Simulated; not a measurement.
Neutral tennessine, 117 electrons, occupied as [Rn] 5f14 6d9.5 7s2 7p5.5 (fractional occupations, a model configuration). Calculated with a radial shooting solver on a logarithmic mesh with Libxc functionals: Dirac Kohn-Sham, PBE, spin-unpolarised, spherical densities, finite nucleus; open shells fill j = l - 1/2 first; Fermi nuclear charge, rms radius 6.13 fm (estimated from 0.836 A^(1/3) + 0.57 fm).

Unscreened Slater integrals over Kohn-Sham orbitals (cm^-1). Large and small components are both included.

\begin{tabular}{lr}
integral & value \\ \hline
F0(7p3/2,7p3/2) & 64262 \\
F2(7p3/2,7p3/2) & 34460 \\
F0(7p3/2,7p1/2) & 73585 \\
G2(7p3/2,7p1/2) & 30593 \\
F0(7p3/2,7s1/2) & 76428 \\
G1(7p3/2,7s1/2) & 29849 \\
F0(7p3/2,6d5/2) & 79876 \\
F2(7p3/2,6d5/2) & 25355 \\
G1(7p3/2,6d5/2) & 9021.4 \\
G3(7p3/2,6d5/2) & 7696.6 \\
F0(7p1/2,7p1/2) & 90856 \\
F0(7p1/2,7s1/2) & 97269 \\
G1(7p1/2,7s1/2) & 65712 \\
F0(7p1/2,6d5/2) & 106180 \\
G3(7p1/2,6d5/2) & 24561 \\
F0(7s1/2,7s1/2) & 105620 \\
F0(7s1/2,6d5/2) & 118370 \\
G2(7s1/2,6d5/2) & 41204 \\
F0(6d5/2,6d5/2) & 142700 \\
F2(6d5/2,6d5/2) & 76904 \\
F4(6d5/2,6d5/2) & 52247 \\
\end{tabular}

The run behind this took 0.25 s (wall time) on one thread (processor not recorded).
